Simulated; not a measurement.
A set of 12 reactions (redistribution), with CCSD(T)/CBS values in kJ/mol:

```tsv
reaction	ΔE
`CCBBO` + `CS[SiH3]` → `CCBS[SiH3]` + `CBO`	-188.1
`CC[SiH2]SC` + `BO[SiH2]N` → `BO[SiH2]SC` + `CC[SiH2]N`	17.5
`B[SiH2][CH2][InH2]` + `[CH3][GeH2][O]C=O` → `B[O][GeH2][CH3]` + `O=C[SiH2][CH2][InH2]`	-100.9
`C[SiH](S)CCl` + `[SiH3]N[SiH2]Cl` → `S[SiH2]CCl` + `CN([SiH3])[SiH2]Cl`	89.1
`Cl[Si](Cl)(Cl)[SeH]` + `CC[BH][AlH2]` → `C[Si](Cl)(Cl)Cl` + `[AlH2][BH]C[SeH]`	13.8
`C[CH2][AlH][SiH3]` + `CS[SiH2]O[SiH3]` → `C[CH2][AlH][O][SiH3]` + `CS[SiH2][SiH3]`	-46.6
`[OH][GaH][CH2][SiH3]` + `[CH3][AlH][CH]=N` → `[SiH3][CH2][GaH2]` + `[CH3][AlH][C](=N)O`	71.3
`C[SiH]([SiH3])[SeH]` + `B[SiH2]CS` → `C[SiH](S)[SeH]` + `B[SiH2]C[SiH3]`	-124.0
`C[SiH2]B(O)O` + `[CH3][AlH][BH]S` → `OB(O)BS` + `[CH3][AlH][SiH2]C`	-36.8
`C[SiH2]B(O)O` + `COB(N)F` → `C[SiH2]OB(N)F` + `CB(O)O`	-224.6
`O[SiH2]N[SiH2][SiH3]` + `O[CH](Cl)[GeH3]` → `O[SiH2]N[SiH2]Cl` + `O[CH]([SiH3])[GeH3]`	-146.1
`[SiH3]P` + `F[SiH2][S][AlH2]` → `F[SiH2]P` + `[AlH2][S][SiH3]`	13.1
```

Isolated molecules relaxed with PBE0-D4/def2-TZVP; ΔE leaves out vibrations. CCSD(T)/CBS is the MP2 limit (def2-TZVPP, def2-QZVPP) plus CCSD(T) − MP2 in def2-TZVPP, frozen cores. This one scheme is used for every species. Functionals use def2-TZVPP. B3LYP here is the variant with VWN-RPA as its local correlation; programs differ in this. Elements past krypton have def2 core potentials. For Ga, Ge, In, Se outer-core shells are correlated without core-valence functions, which leaves a few kJ/mol of doubt a bond. Scalar relativity is left out up to krypton. One conformer a species, not always the lowest. Close contacts that the SMILES don't draw, and that count in the energies: Se···Al 2.75 Å in `[AlH2][BH]C[SeH]`.

Task: Give the mean, mean absolute and largest difference (level minus CCSD(T)/CBS, kJ/mol) for: r2SCAN-D4, PBE0-D4, ωB97M-V, B2PLYP, r2SCAN, PBE0, B3LYP, HF/def2-TZVPP, SCS-MP2/def2-TZVPP, CCSD(T)/def2-TZVPP, HF/def2-QZVPP, MP2/def2-QZVPP, HF/CBS(def2), MP2/CBS(def2). (Estimate.)

Result: Computed: 
```tsv
level	mean	mean absolute	largest
r2SCAN-D4	0.4	4.8	-18.2
PBE0-D4	2.6	6.5	-20.7
ωB97M-V	-1.4	2.1	-13.7
B2PLYP	-1.2	2.1	-6.4
r2SCAN	0.3	4.8	-18.2
PBE0	2.3	6.3	-20.7
B3LYP	0.2	5.1	-12.1
HF/def2-TZVPP	-2.6	6.0	-15.3
SCS-MP2/def2-TZVPP	-2.5	2.9	-7.7
CCSD(T)/def2-TZVPP	-0.4	1.8	-4.9
HF/def2-QZVPP	-2.8	6.5	-16.7
MP2/def2-QZVPP	-3.3	4.3	-10.4
HF/CBS(def2)	-2.9	6.5	-16.9
MP2/CBS(def2)	-3.1	4.7	-11.3
```

The largest T1 diagnostic in the set is 0.015, for `OB(O)BS` (customary mark 0.02).

CCSD(T)/CBS is a level of theory with its own doubt, and the functionals carry their triple-zeta basis error, so these figures describe this set and don't rank the functionals.

Wall-clock times of runs on species here (6 to 15 atoms): PBE0-D4/def2-TZVPP single point (47 runs), 1.2 to 6.5 s each on 2 to 4 threads, plus one NVIDIA H100 GPU for 4 of the runs; B97M-V/def2-TZVPP single point (25 runs), 3.4 to 18 s each on 2 to 4 threads; wB97M-V/def2-TZVPP single point (47 runs), 3.4 to 23 s each on 2 to 4 threads, plus one NVIDIA H100 GPU for 4 of the runs; MP2/def2-QZVPP single point (44 runs), 5.5 to 49 s each on 2 to 4 threads, plus one NVIDIA H100 GPU for 4 of the runs; PBE0-D4/def2-TZVP relaxation (47 runs), 6.5 s to 3.6 min each on 2 to 4 threads, plus one NVIDIA H100 GPU for 5 of the runs; PBE0-D4/def2-TZVP vibrational analysis (25 runs), 39 s to 3.8 min each on 2 to 4 threads. They ran on various AMD EPYC, Arm Neoverse and Intel Xeon processors (where recorded). Some hosts and some GPUs were shared, so the times are rough. The program was a development build.
